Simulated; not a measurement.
Reaction (redistribution): `CC(C)(C)O[Si]Cl` + `[Cl][Ge][Br]` → `Cl[Si]Br` + `CC(C)(C)[O][Ge][Cl]`

Isolated molecules relaxed with PBE0-D4/def2-TZVP; ΔE leaves out vibrations. CCSD(T)/CBS adds triple-zeta CCSD(T) − MP2 to the extrapolated MP2 energy (def2 sets, frozen cores). Functionals use def2-TZVPP. For Br, Ge outer-core shells are correlated without core-valence functions, which leaves a few kJ/mol of doubt a bond. Scalar relativity is left out up to krypton. One conformer a species, not always the lowest.

| level | ΔE (kJ/mol) |
| --- | --- |
| r2SCAN-D4 | 55.8 |
| CCSD/CBS(def2) | 55.8 |

What does CCSD(T)/CBS give? (Estimate.)

The calculation gave: +52.7 kJ/mol. The listed levels differ from it by 3.1, 3.1 kJ/mol.

Largest T1 diagnostic among the species: 0.013.

From BLYP to BHLYP (50 % exact exchange), in def2-TZVPP and without D4, ΔE moves by +7.7 kJ/mol. In def2-TZVPP, CCSD(T) changes the Hartree–Fock value by −16.4 kJ/mol (the triples alone add −3.1 kJ/mol) and MP2 changes it by −18.0 kJ/mol.

CCSD(T)/CBS has its own doubt, a few kJ/mol and more with outer-core shells, so smaller differences from it don't rank the levels.

Wall times of runs on species here: PBE0-D4/def2-TZVP vibrational analysis (4 runs), 12 s to 2.6 min each. They ran on 2 to 4 threads of AMD EPYC 7R13 or Arm Neoverse V1 (where recorded), plus one NVIDIA H100 GPU for 2 of the runs. Some shared hosts and GPUs; development build.
